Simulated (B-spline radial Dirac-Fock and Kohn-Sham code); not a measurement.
**Electron momentum distribution of Hs: Compton profiles**

System: neutral hassium in the configuration 1s2 2s2 2p6 3s2 3p6 3d10 4s2 4p6 4d10 4f14 5s2 5p6 5d10 5f14 6s2 6p6 6d5 7s2 7p1 (an excited configuration).

Method: the impulse approximation on Dirac-Fock densities. Computed with an atomic code on a B-spline grid. pz is in atomic units of momentum; subshell profiles are per electron, for a selection of subshells; open shells are spread over both j values by their weights.

```csv
pz,J total,J 2p3/2,J 6s1/2,J 7p3/2
0,13.41,0.0126,0.378,1.24
0.1,13.25,0.0126,0.375,1.23
0.14,13.09,0.0126,0.372,1.20
0.21,12.70,0.0126,0.365,1.08
0.3,12.03,0.0126,0.352,0.825
0.43,11.04,0.0126,0.327,0.434
0.61,10.03,0.0126,0.284,0.128
0.88,9.103,0.0126,0.210,0.0214
1.3,7.797,0.0126,0.111,0.0150
1.8,6.431,0.0126,0.0506,0.00841
2.6,5.216,0.0126,0.0357,0.00154
3.7,4.117,0.0126,0.0261,0.000912
5.4,2.648,0.0126,0.00622,0.000333
7.7,1.742,0.0126,0.00448,0.000102
11,1.144,0.0124,0.00116,5.51e-05
16,0.6191,0.0118,0.000612,1.19e-05
23,0.3050,0.0102,0.000140,7.15e-06
33,0.1353,0.00716,6.08e-05,1.08e-06
47,0.05551,0.00353,2.41e-05,< 1e-6
67,0.02130,0.00111,2.84e-06,< 1e-6
97,0.008033,0.000213,1.77e-06,< 1e-6
```

J(0) = 13.41. The 7s1/2 subshell gives the largest part, 17 %.

Mean momentum ⟨p⟩ by subshell (a.u.): 1s1/2 159, 2s1/2 56.1, 2p1/2 71.7, 2p3/2 50.1, 3s1/2 26.6, 3p1/2 31.5, 3p3/2 25.1, 3d3/2 30.1, 3d5/2 28.6, 4s1/2 14.3, 4p1/2 16.2, 4p3/2 13.6, 4d3/2 15.4, 4d5/2 14.7, 4f5/2 16.5, 4f7/2 16.2, 5s1/2 7.61, 5p1/2 8.25, 5p3/2 7.00, 5d3/2 7.33, 5d5/2 7.01, 5f5/2 6.49, 5f7/2 6.33, 6s1/2 3.44, 6p1/2 3.54, 6p3/2 2.77, 6d3/2 2.23, 6d5/2 2.06, 7s1/2 1.02, 7p1/2 0.847, 7p3/2 0.611.
